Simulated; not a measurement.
A nudged elastic band was laid between two geometries of FH7Si3 (11 atoms, charge 0, multiplicity 1).

The calculation used an electronic-structure code, RKS PBE0-D4/cc-pVDZ.

- movable images: 9
- climbing image: yes
- spring: 5.0 eV/Å²
- optimiser: quadratic models (default)
- start path: through a guess of the saddle point
- force threshold: 0.05 eV/Å
- iteration limit: 60
- end points: relaxed

First end point:

```xyz
11
Properties=species:S:1:pos:R:3
Si 0.166 0.008 0.002
F 0.312 -0.127 1.653
H 1.555 0.138 -0.553
Si -1.074 1.944 -0.486
H -2.474 1.809 0.033
H -0.433 3.155 0.123
H -1.122 2.110 -1.977
Si -0.847 -1.948 -0.815
H -2.219 -2.101 -0.230
H -0.964 -1.830 -2.308
H -0.025 -3.158 -0.480
```

Last end point:

```xyz
11
Properties=species:S:1:pos:R:3
Si 0.680 0.058 -0.886
F 0.705 -0.068 1.383
H 1.589 0.171 1.554
Si -1.062 1.686 -0.771
H -2.359 1.258 -0.139
H -0.602 2.926 -0.053
H -1.355 2.081 -2.195
Si -0.899 -1.732 -0.958
H -1.779 -1.737 0.262
H -1.779 -1.552 -2.167
H -0.264 -3.091 -1.068
```

Task: What changes between the two ends?

Result: Bonds broken: Si1–F2, Si1–H3. Bonds formed: F2–H3. FH7Si3 becomes FH + H6Si3.

Task: What energy profile does the band end with?

Result: It converged. The highest image is number 7 of 0 to 10, 3.19 eV above the first end and 0.42 eV above the last; the last end lies 2.77 eV above the first. Neighbouring images differ by up to 1.3 eV, so the band resolves the path poorly. A vibrational analysis at the climbing image gives one clearly imaginary mode, 1233i cm⁻¹: a first-order saddle point. The orbitals stay closed-shell, which can raise the energy where a bond breaks towards radicals; this wasn't checked here.

```json
{"image": "0", "path coordinate (Å)": "0.00", "energy (eV)": "0.00", "Si1–F2 (Å)": "1.66", "Si1–H3 (Å)": "1.50", "F2–H3 (Å)": "2.55"}
{"image": "1", "path coordinate (Å)": "0.32", "energy (eV)": "0.00", "Si1–F2 (Å)": "1.66", "Si1–H3 (Å)": "1.50", "F2–H3 (Å)": "2.54"}
{"image": "2", "path coordinate (Å)": "0.64", "energy (eV)": "0.02", "Si1–F2 (Å)": "1.66", "Si1–H3 (Å)": "1.50", "F2–H3 (Å)": "2.53"}
{"image": "3", "path coordinate (Å)": "0.96", "energy (eV)": "0.09", "Si1–F2 (Å)": "1.66", "Si1–H3 (Å)": "1.50", "F2–H3 (Å)": "2.46"}
{"image": "4", "path coordinate (Å)": "1.28", "energy (eV)": "0.39", "Si1–F2 (Å)": "1.67", "Si1–H3 (Å)": "1.49", "F2–H3 (Å)": "2.22"}
{"image": "5", "path coordinate (Å)": "1.60", "energy (eV)": "1.21", "Si1–F2 (Å)": "1.71", "Si1–H3 (Å)": "1.49", "F2–H3 (Å)": "1.87"}
{"image": "6", "path coordinate (Å)": "1.92", "energy (eV)": "2.50", "Si1–F2 (Å)": "1.84", "Si1–H3 (Å)": "1.53", "F2–H3 (Å)": "1.52"}
{"image": "7", "path coordinate (Å)": "2.24", "energy (eV)": "3.19", "Si1–F2 (Å)": "2.00", "Si1–H3 (Å)": "1.66", "F2–H3 (Å)": "1.18"}
{"image": "8", "path coordinate (Å)": "2.81", "energy (eV)": "2.83", "Si1–F2 (Å)": "2.23", "Si1–H3 (Å)": "2.25", "F2–H3 (Å)": "0.94"}
{"image": "9", "path coordinate (Å)": "3.39", "energy (eV)": "2.77", "Si1–F2 (Å)": "2.27", "Si1–H3 (Å)": "2.61", "F2–H3 (Å)": "0.93"}
{"image": "10", "path coordinate (Å)": "3.97", "energy (eV)": "2.77", "Si1–F2 (Å)": "2.27", "Si1–H3 (Å)": "2.61", "F2–H3 (Å)": "0.93"}
```

Task: What is the geometry of the highest image?

Result: 
```xyz
11
Properties=species:S:1:pos:R:3:forces:R:3
Si 0.415 0.050 -0.467 0.00 0.00 0.00
F 0.713 -0.129 1.499 0.00 0.00 0.00
H 1.586 -0.001 0.709 0.00 0.00 0.00
Si -1.083 1.869 -0.618 0.00 0.00 0.00
H -2.404 1.575 0.031 0.00 0.00 0.00
H -0.496 3.105 -0.005 0.00 0.00 0.00
H -1.312 2.120 -2.082 0.00 0.00 0.00
Si -0.913 -1.846 -0.936 0.00 0.00 0.00
H -2.099 -1.894 -0.017 0.00 0.00 0.00
H -1.400 -1.729 -2.352 0.00 0.00 0.00
H -0.133 -3.119 -0.800 0.00 0.00 0.00
```

Time of the run: 8.1 min on 2 threads of Arm Neoverse V2, with other jobs on the host, peak memory 0.25 GiB.
